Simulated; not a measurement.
Consider the cleavage of the Si–Si bond: `F[SiH]([SiH3])[SiH3]` + `C[O][Hf]([NH2])([OH])[OH]` → `C[O][Hf]([NH2])([OH])[O][SiH3]` + `F[SiH2][SiH3]`.

Isolated molecules relaxed with PBE0-D4/def2-TZVP; ΔE leaves out vibrations. CBS: MP2 limit from def2 TZ/QZ plus the TZ coupled-cluster correction, frozen cores. DFT in def2-TZVPP. Elements past krypton have def2 core potentials. For Hf outer-core shells are correlated without core-valence functions, which leaves a few kJ/mol of doubt a bond. One conformer a species, not always the lowest.

| level | ΔE (kJ/mol) | difference from CCSD(T)/CBS |
| --- | --- | --- |
| PBE-D4 | -90.6 | 29.2 |
| revPBE-D4 | -91.3 | 28.5 |
| BLYP-D4 | -110.1 | 9.7 |
| r2SCAN-D4 | -111.1 | 8.7 |
| r2SCAN0-D4 | -115.3 | 4.5 |
| ωB97M-V | -120.0 | -0.2 |
| B2PLYP | -125.7 | -5.9 |
| PBE-QIDH | -117.4 | 2.4 |
| r2SCANh | -113.0 | 6.8 |
| CAM-B3LYP | -125.5 | -5.7 |
| RPA@PBE/def2-TZVPP | -127.4 | -7.6 |
| HF/def2-SVP | -138.6 | -18.8 |
| HF/def2-TZVPP | -149.7 | -29.9 |
| CCSD/def2-TZVPP | -127.5 | -7.7 |
| MP2/def2-QZVPP | -129.3 | -9.5 |
| HF/CBS(def2) | -152.4 | -32.6 |
| CCSD(T)/CBS | -119.8 | 0 |

Largest T1 diagnostic among the species: 0.015.

From PBE to PBE0 (25 % exact exchange), in def2-TZVPP and without D4, ΔE moves by −9.5 kJ/mol. In def2-TZVPP, CCSD(T) changes the Hartree–Fock value by +25.5 kJ/mol (the triples alone add +3.3 kJ/mol) and MP2 changes it by +18.7 kJ/mol.

CCSD(T)/CBS has its own doubt, a few kJ/mol and more with outer-core shells, so smaller differences from it don't rank the levels.

Wall-clock times of runs on species here (8 to 16 atoms): BLYP-D4/def2-TZVPP single point (4 runs), 1.1 to 2.9 s each on 2 to 4 threads, plus one NVIDIA H100 GPU for 2 of the runs; PBE0-D4/def2-TZVP vibrational analysis (4 runs), 40 s to 2.5 min each on 2 to 4 threads, plus one NVIDIA H100 GPU for 2 of the runs. They ran on AMD EPYC 7R13 or Arm Neoverse V2 (where recorded). Some hosts and some GPUs were shared with other jobs. The program was a development build.
